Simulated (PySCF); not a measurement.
C₂H₄NO (SMILES CC([NH])=O), doublet, geometry from GFN2-xTB; PBE0/6-31G, TDA in PySCF.

Starting point, a job that works:

The PySCF input:
```python
from pyscf import gto, scf, dft, tdscf

mol = gto.Mole()
mol.atom = '''
    O     0.52038037    1.10899932    0.47787017
    C     0.07362476    0.04155692    0.01629218
    N     0.97908963   -0.79537771   -0.38307541
    C    -1.37266602   -0.31112209   -0.09746586
    H    -1.87439289    0.42856119   -0.71790388
    H    -1.47291315   -1.29927869   -0.53410739
    H    -1.82638734   -0.28731230    0.89115672
    H     1.95127056   -0.52892976   -0.29353686
'''
mol.basis = '6-31g'
mol.spin = 1
mol.verbose = 4
mol.build()

mf = dft.UKS(mol)
mf.xc = 'pbe0'
mf.kernel()
td = mf.TDA()
td.nstates = 5
td.kernel()
td.analyze()
```

It converges to -208.21634 Eh.

Edit:
```diff
 td = mf.TDA()
-td.nstates = 5
+td.nstate = 5
 td.kernel()
```

Problem. What does the program do after this edit?

Solution. td.nstate is no attribute, so the default of three states ran. The run ends without an error and gives excitation energies of 0.38, 2.39, 4.52 eV, where the correct input gives 0.38, 2.39, 4.52, 5.16, 5.50 eV.

Edit:
```diff
 td.nstates = 5
+td.max_cycle = 1
 td.kernel()
```

Problem. What happens when this is run?

Solution. td.max_cycle is too small. The run doesn't converge: `TD-SCF states [0, 1, 2, 3, 4] not converged.`.

Edit:
```diff
 mf.kernel()
-td = mf.TDA()
+td = mf.TDDFT_TDA()
 td.nstates = 5
```

Problem. What does the program do after this edit?

Solution. The class name is misspelt. The run stops with an error: `AttributeError: 'UKS' object has no attribute 'TDDFT_TDA'`.
